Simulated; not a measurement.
Reaction (atomization): `CS[Si](Cl)(Cl)SC` → 2 C• + 2 Cl• + 6 H• + 2 S• + Si•

Isolated molecules relaxed with PBE0-D4/def2-TZVP; ΔE leaves out vibrations. CBS: MP2 limit from def2 TZ/QZ plus the TZ coupled-cluster correction, frozen cores. This one scheme is used for every species, atoms too. Functionals use def2-TZVPP. HSE06 is defined as in plane-wave codes. Open shells (•) are unrestricted, without spin–orbit coupling. Spin–orbit coupling would lower the free atoms: a little for C, Cl, S, Si. One conformer a species, not always the lowest.

| level | ΔE (kcal/mol) |
| --- | --- |
| r2SCAN-D4 | 1117.5 |
| HSE06-D4 | 1118.0 |
| PBE | 1119.2 |
| HSE06 | 1107.9 |
| BHLYP | 1060.6 |
| MP2/def2-TZVPP | 1099.8 |
| CCSD/def2-TZVPP | 1054.8 |
| HF/CBS(def2) | 812.0 |

What does CCSD(T)/CBS give? (Estimate.)

Computed: +1110.1 kcal/mol. The listed levels differ from it by 7.4, 7.9, 9.1, -2.2, -49.5, -10.3, -55.3, -298.1 kcal/mol.

Largest T1 diagnostic among the species: 0.012.

At CCSD(T), def2-SVP lies −83.0 kcal/mol from the extrapolated value and def2-TZVPP −35.2 kcal/mol: correlation converges slowly with the basis, and small sets miss more of it in the bonded molecule than in its fragments. The D4 term adds +20.0 kcal/mol with B3LYP and +10.7 kcal/mol with PBE0; it sums over pairs of atoms, weighted by their polarisabilities, and B3LYP, whose exchange is more repulsive, gets the larger term.

B3LYP here is the variant with VWN-RPA as its local correlation; programs differ in this.

For atomizations the MP2-based limit and the directly extrapolated one differ by several kJ/mol either way, and by 10 to 25 for some Ge, Se and Sn compounds, so smaller differences from it don't rank the levels.

Wall times of runs on species here (13 atoms): PBE0-D4/def2-TZVPP single point, 9 s; r2SCAN-D4/def2-TZVPP single point, 12 s; CCSD(T)/def2-SVP single point, 14 s; CCSD(T)/def2-TZVPP single point, 19 s; PBE0-D4/def2-TZVP relaxation, 35 s; PBE0-D4/def2-TZVP vibrational analysis, 1.9 min. They ran on one NVIDIA H100 GPU, with 2 threads of AMD EPYC 7R13. The hosts and some GPUs were shared with other jobs. The program was a development build.
